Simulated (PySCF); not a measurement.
**`C=C[C@H]1CC=C1C=O`, C7H8O**

Cartesian coordinates in Å; atom numbers follow the order of the lines, from 1:
```xyz
16

C     2.4232    0.8095   -0.0851
C     1.3521    0.2103    0.4020
C     0.1992   -0.2496   -0.4200
C    -0.3199   -1.6890   -0.1141
C    -1.5912   -1.0414    0.3349
C    -1.1645    0.2078    0.0737
C    -1.7331    1.5335    0.2099
O    -2.8397    1.7796    0.6250
H     2.5366    0.9995   -1.1402
H     3.2315    1.1339    0.5476
H     1.2559    0.0323    1.4653
H     0.3768   -0.0601   -1.4798
H    -0.4127   -2.3365   -0.9845
H     0.2320   -2.2149    0.6634
H    -2.5084   -1.4496    0.7184
H    -1.0453    2.3435   -0.1099
```

Level of theory: quadratic response BHandHLYP/def2-SVPD first hyperpolarisability, Taylor convention, gas phase (PySCF). Geometry: GFN2-xTB.

Question: Give the tensor of the second harmonic β(−2ω;ω,ω) at 1064 nm in the axes of these coordinates.

Answer: In au, Taylor convention; rows are the first index (the induced dipole):
|  | xx | yy | zz | xy | xz | yz |
| --- | --- | --- | --- | --- | --- | --- |
| x | -88.6 | +80.5 | -25.5 | -34.3 | -7.8 | +1.3 |
| y | -33.8 | -153.9 | +18.5 | +89.5 | +0.9 | -12.1 |
| z | -6.5 | -9.6 | +21.9 | +1.4 | -25.4 | +17.4 |

Norm of βᵢ = ⅓ Σⱼ (βᵢⱼⱼ + βⱼᵢⱼ + βⱼⱼᵢ): 172.6 au, hyper-Rayleigh value 90.1 au.

Time and hardware: the PySCF run behind this (16 atoms in its input) took 59 s (wall time) on one thread of Arm Neoverse N1, with a peak memory of 0.76 GiB. The host was shared with other jobs.
